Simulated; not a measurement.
Eu26+, 37 electrons, occupied as [Ar] 3d10 4s1 4p6 4d1 5s1 (not the ground configuration). All-electron calculation, scalar-relativistic Kohn-Sham, PBEsol, spin-polarised, spherical densities, point nucleus; open shells are filled with parallel spins first (spin-orbit coupling, left out, can overturn this in heavy ions). Program: a radial shooting solver on a logarithmic mesh with Libxc functionals.

Local quantities along the radius. ELF = 1/(1 + alpha^2) is the electron localisation function; alpha = (tau - tau_W)/tau_unif compares the Pauli kinetic energy density with that of the uniform gas (summed over spins). tau is taken from the large components.

```
   r/bohr * ELF (the largest magnitude, 0.999, reaches the edge; | marks zero)
 0.001967 |                                                      *
 0.002562 |                                                      *
 0.003309 |                                                      *
 0.004274 |                                                      *
 0.005566 |                                                      *
  0.00719 |                                                      *
 0.009362 |                                                     *
  0.01209 |                                                    *
  0.01562 |                                                 *
  0.02034 |                                      *
  0.02628 |                       *
  0.03421 |                 *
   0.0442 |                          *
  0.05709 |                                     *
  0.07434 |                                        *
  0.09603 |                            *
    0.124 |                 *
   0.1615 |                            *
   0.2086 |                                         *
   0.2717 |                                   *
   0.3509 |            *
   0.4533 |                      *
   0.5903 |                                    *
   0.7625 |                *
    0.985 |                *
    1.283 |                                         *
    1.657 |                                               *
    2.157 |                                      *
```

On this mesh the ELF has minima near r = 0.034, 0.12, 0.40, 0.87 bohr, which separate the shells, and maxima near 0.065 (0.75), 0.24 (0.76), 0.59 (0.67), 1.7 (0.88).

Self-consistent cycle (total energy in hartree, residual of the potential): 1: -10431.34221, 7e+01; 2: -10474.96825, 4e+01; 3: -10504.96737, 1e+00; 4: -10505.08477, 6e-01; 5: -10505.05951, 2e-02; 6: -10505.05988, 5e-04; 7: -10505.05991, 7e-04; 8: -10505.05990, 6e-06; 9: -10505.05990, 3e-06; 10: -10505.05990, 2e-06; 11: -10505.05990, 9e-07; 12: -10505.05990, 3e-08; 13: -10505.05990, 1e-09.

Timing: the calculation behind this took 0.24 s of wall time on one thread (processor not recorded).
